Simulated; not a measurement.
Q: Calculated with a radial shooting solver on a logarithmic mesh with Libxc functionals: non-relativistic Kohn-Sham, LB94 model potential, spin-polarised, spherical densities, point nucleus; open shells are filled with parallel spins first (spin-orbit coupling, left out, can overturn this in heavy ions). Response by self-consistent Sternheimer equations with the Hartree and adiabatic LDA kernel. For heavy and open-shell atoms this level of theory can miss by tens of per cent. Rank Pa+, At+, Rf, Md (NIST ground configurations) by static dipole polarisability, largest first.

A: Md 166.1, Rf 118.5, Pa+ 115.0, At+ 24.99 bohr^3.

Run times: 4 timed runs behind this took 2.2 to 2.9 s of wall time each, on one thread (processor not recorded).
